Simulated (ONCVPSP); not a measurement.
# Pseudopotentials across the periodic table

Generated with ld1.x 7.5 (TM, RRKJ, ultrasoft, PAW), atompaw 4.2 or ONCVPSP 4.0.1. The cutoff is in Ry: for ld1.x and atompaw files where the sum of valence levels is converged to 10 mRy in a Bessel basis, for ONCV files where the hardest occupied wave has 1 mHa per electron of residual kinetic energy. The error is the largest all-electron minus pseudo excitation energy over each file’s own four to seven test configurations (ionisations up to +4, promotions, holes and added fractions of an electron), all of which were solved. The labels leave out finer settings (local radius, basis sizes, second energies), which also bear on the numbers. Spin-polarised tests are not counted. The rows are a selection from randomly drawn settings: files with unsolved tests, undetermined cutoffs or missed reference levels are left out.

A true bound ghost makes a file unfit for plane-wave use even where its test errors are small: the radial tests pick states by their node count and pass the ghost by.

| element | potential | cutoff (Ry) | largest error (meV) | bound ghosts |
| --- | --- | --- | --- | --- |
| Mn | ONCV, PBE, scalar-relativistic, rc 1.50/1.05/1.75 (spd), local smoothed, core correction yes, reference 3s2 3p6 3d5 4s1.5, qcut 6.5/10.9/10.1, projectors 2/2/1 | 93 | -1.1 | none |
| Se | ONCV, PBE, scalar-relativistic, rc 1.40/1.55/0.55 (spd), local smoothed, core correction yes, reference 3d10 4s1.75 4p4.25, qcut 5/6.1/19.9, projectors 1/1/2 | 741 | -1.6 | s, p |
| Se | ONCV, PBE, non-relativistic, rc 1.40/1.60 (sp), local smoothed, core correction yes, reference 4s2 4p3.5, qcut 3.9/5.9, projectors 1/2 | 48 | -186 | s |
| Te | ONCV, LDA (Perdew-Wang 92), non-relativistic, rc 2.00/2.30/1.10 (spd), local smoothed, core correction yes, reference 4d10 5s1.75 5p4.25, qcut 2.8/3.9/12.1, projectors 2/2/2 | 107 | +4.2 | s, p |
| Tb | ONCV, PW91, scalar-relativistic, rc 2.35/3.00/2.35 (spd), local d, core correction no, reference 5s2 5p6 5d1 6s1.5 6p0.5, qcut 6/5.5/6.9, projectors 2/2/0 | 20 | +14 | none |
| Au | ONCV, PBE, scalar-relativistic, rc 1.70/1.70/1.40 (spd), local smoothed, core correction yes, reference 5s2 5p6 5d10 6s1, qcut 8.4/9.2/8.1, projectors 2/2/2 | 45 | -14 | none |
| Fr | ONCV, PBEsol, scalar-relativistic, rc 2.84/2.48/3.12 (spd), local smoothed, core correction yes, reference 6s2 6p6 7s1, qcut 4.8/5.1/2.4, projectors 3/2/2 | 19 | -15 | none |
| Bk | ONCV, LDA (Perdew-Wang 92), fully relativistic, rc 2.25/2.35/3.30/1.70 (spdf), local smoothed, core correction yes, reference 5f8 6s2 6p6 6d1 7s2, qcut 5.8/5.4/5.7/9, projectors 2/2/2/2 | 73 | +58 | none |

(1) Fill in the row for Be: ONCV, PBE, non-relativistic, rc 0.80/0.80/0.65 (spd), local smoothed, core correction no, reference 1s2 2s1, qcut 15.5/9.4/13.8, projectors 2/2/2.

Results:

(1) cutoff 184 Ry, largest error +1.5 meV, bound ghosts: none.

Time and hardware: 9 timed runs behind this needed 1.8 to 11 s of wall time each (median 3.9 s), on one thread (processor not recorded).
